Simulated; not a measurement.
# Molecular dynamics of BH7OSi3

Input file:

```yaml
crystal:
  periodic: [false, false, false]
  atoms:
    - { symbol: O, position_ang: [-0.052169, 1.06762, 2.90498] }
    - { symbol: Si, position_ang: [0.428105, 0.078219, 1.322026] }
    - { symbol: B, position_ang: [-0.556256, -1.486245, 1.017744] }
    - { symbol: Si, position_ang: [-0.792239, -0.530217, -0.586702] }
    - { symbol: Si, position_ang: [0.759741, -0.068129, -2.150907] }
    - { symbol: H, position_ang: [-0.66017, 1.808079, 2.49045] }
    - { symbol: H, position_ang: [1.06567, 1.303041, 2.080052] }
    - { symbol: H, position_ang: [-1.359204, -2.055788, 1.658219] }
    - { symbol: H, position_ang: [-2.129804, -0.29377, -1.136703] }
    - { symbol: H, position_ang: [2.103053, -0.320788, -1.651587] }
    - { symbol: H, position_ang: [0.567424, -0.883521, -3.343631] }
    - { symbol: H, position_ang: [0.702748, 1.3264, -2.569942] }
basis:
  gaussian: { orbitals: STO-3G }
hamiltonian:
  xc: pbe
  dispersion: d4
md:
  timestep: 0.5
  n_steps: 200
  ensemble: nve
  temperature: 300.0
  initial_velocities: maxwell_boltzmann
  seed: 9607
```

Run as:

```bash
$ dft run input.yaml --threads 1 --pin off --max-ram 2048MiB --backend cpu --events-out ev --progress --plain --runs-dir out
```

It starts at the highest image of a converged band. Of that band: Neighbouring images differ by up to 2.0 eV, so the band resolves the path poorly. A vibrational analysis at the climbing image gives one clearly imaginary mode, 996i cm⁻¹: a first-order saddle point.

Output, in part (step lines, the closing report, with atoms numbered from 0):

```
md step     0: t =     0.00 fs  T =   300.0 K  F+E_penalty+E_count = -26138.32279231 eV  E_kin = 0.387780 eV  conserved = -26137.93501232 eV  (26 SCF iters)
[... lines left out ...]
Total energy: -26139.27111711 eV, -960.6004957196 hartree
Atom 0 at    -0.372765     0.945650     2.744003 Å, force    -0.602203     0.256954     0.666992 eV/Å
Atom 1 at     0.481751     0.178783     1.475011 Å, force    -0.478740    -1.014654     0.989127 eV/Å
Atom 2 at    -0.472762    -1.632892     1.033377 Å, force     0.872004     3.824309     0.018752 eV/Å
Atom 3 at    -0.660693    -0.448032    -0.436568 Å, force    -0.060233    -0.880538    -3.198447 eV/Å
Atom 4 at     0.691583    -0.125391    -2.322408 Å, force     0.272258    -1.221764     0.789982 eV/Å
Atom 5 at     0.111264     1.841790     2.949144 Å, force     0.016855    -0.369063    -0.258720 eV/Å
Atom 6 at     1.477410     1.239573     1.252957 Å, force     0.553484    -0.474264    -0.640285 eV/Å
Atom 7 at    -1.438818    -1.327307     1.665004 Å, force    -0.027545    -1.258142     0.482820 eV/Å
Atom 8 at    -1.907723    -0.415090    -1.233406 Å, force    -0.324036     0.274710     0.772569 eV/Å
Atom 9 at     1.550761    -1.351879    -2.358511 Å, force     0.019448     1.051192     0.002056 eV/Å
Atom 10 at     0.002620    -0.227367    -3.597188 Å, force    -0.454868     0.089673     0.118605 eV/Å
Atom 11 at     1.426504     1.136189    -2.430906 Å, force     0.213576    -0.278412     0.256550 eV/Å
Dipole moment:     0.291117     0.410289     0.157358 e Å
```

The steps, from the saved trajectory:

```tsv
time (fs)	T (K)	potential energy less start (eV)	conserved less start (meV/atom)
0.0	300	0.000	0.00
3.0	238	0.080	0.07
6.0	230	0.092	0.04
9.0	273	0.036	0.11
12.0	620	-0.413	0.11
15.0	1305	-1.300	-0.05
18.0	1785	-1.922	-0.21
21.0	1620	-1.706	-0.06
24.0	1353	-1.362	-0.06
27.0	1066	-0.991	-0.13
30.0	614	-0.404	0.18
33.0	1008	-0.918	-0.19
36.0	1251	-1.230	-0.10
39.0	1230	-1.202	0.00
42.0	1468	-1.510	-0.07
45.0	1569	-1.643	-0.24
48.0	1015	-0.924	0.06
51.0	709	-0.528	0.02
54.0	729	-0.553	0.08
57.0	1152	-1.102	-0.07
60.0	1417	-1.445	-0.05
63.0	1417	-1.445	-0.07
66.0	1135	-1.080	0.00
69.0	873	-0.740	0.01
72.0	768	-0.605	0.02
75.0	888	-0.760	0.01
78.0	1077	-1.005	-0.06
81.0	1117	-1.057	0.00
84.0	1274	-1.259	-0.03
87.0	1391	-1.411	-0.07
90.0	1264	-1.247	-0.03
93.0	1083	-1.012	0.01
96.0	1018	-0.929	0.00
99.0	1029	-0.942	-0.01
```

All steps were run. The conserved energy stayed within 0.26 meV per atom of its start (net change -0.014 meV per atom), so the integration is sound. The system heated up, since it started high on the potential surface and ran downhill. A run of 0.1 ps of so small a system gives no equilibrium averages. The orbitals stay closed-shell, which can raise the energy where a bond breaks towards radicals; this wasn't checked here. Limits of this set-up: minimal basis.

The step under study would form O1–H7 and break Si2–H7. These pairs go: O1–H7 1.41 → 2.39 Å, Si2–H7 1.58 → 1.47 Å. In the last frame they stand as before the step (other bonds may differ from the relaxed reactants and products). It ends as one piece, BH7OSi3. Pairs count as bonded within 1.25 times the sum of covalent radii (0.12 Å more for H–H).

Last frame:

```xyz
12
Properties=species:S:1:pos:R:3
O -0.373 0.946 2.744
Si 0.482 0.179 1.475
B -0.473 -1.633 1.033
Si -0.661 -0.448 -0.437
Si 0.692 -0.125 -2.322
H 0.111 1.842 2.949
H 1.477 1.240 1.253
H -1.439 -1.327 1.665
H -1.908 -0.415 -1.233
H 1.551 -1.352 -2.358
H 0.003 -0.227 -3.597
H 1.427 1.136 -2.431
```

Run time: 9.3 min on 1 thread of Arm Neoverse V1 (shared host), peak memory 0.1 GiB.
